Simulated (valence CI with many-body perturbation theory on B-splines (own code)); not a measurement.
# Questions on Sg XXXV

Calculated by relativistic CI+MBPT: four valence electrons over a frozen Dirac-Fock core [Xe] 4f14, radial functions for each j: 9 s, 9 p, 10 d, 8 f, 5 g, 3 h, 1 i, with the one-electron correlation potential Σ1 (screened to all orders), the two-electron term Σ2, the three-electron term Σ3, Breit, model QED; selected single and double excitations, second order for the rest (own B-spline code, finite nucleus).

No measured spectrum was set against this ion. As an estimate, large intervals hold to a few tenths of a per cent, small ones and those within an open d or f shell to about a per cent. The list stops below the first excitations out of the core. Only levels of the ground parity were solved; by the run's estimate the other parity begins above the list, which can be wrong where configurations are misplaced.

Levels are named by their leading jj configuration (3d3/2^4 stands for four electrons in 3d with j = 3/2), which in mixed levels can hold well under half, so a name can repeat and another be missing.

Rates and lifetimes use the calculated energies. Strong lines usually hold to 10 to 20 %, long lifetimes can be off by a factor of two.

Problem. What is the ground level?

Solution. (5d3/2^4) J=0, composition 61 % 5d⁴ ³P + 24 % 5d⁴ ⁵D + 15 % 5d⁴ ¹S.

Problem. What is the ionisation energy?

Solution. 1143.8 eV; NIST lists 1143 ± 5 eV (theoretical).

Problem. How well does LS coupling describe the low levels?

Solution. Among the lowest 20 levels the leading LS term, summed over configurations, holds 49 % on average. For single configurations the figures are 49 % in LS and 98 % in jj coupling. Terms mix most in the J = 4 level at 235180 cm⁻¹, where the leading one holds 28 %.

Problem. Name the longest-lived excited levels whose lifetime is computed, and their main decay.

Solution. (5d3/2^3 5d5/2) J=3 at 248200 cm⁻¹ lives 50.8 ms, mostly by M1 to (5d3/2^3 5d5/2) J=4. The lifetime of (5d3/2^3 5d5/2) J=4 is too uncertain to give, and may be longer.

Timing: the calculation behind this took 2.5 min on one thread of Intel Xeon at 2.6 GHz (Ice Lake). The host was shared with other jobs.
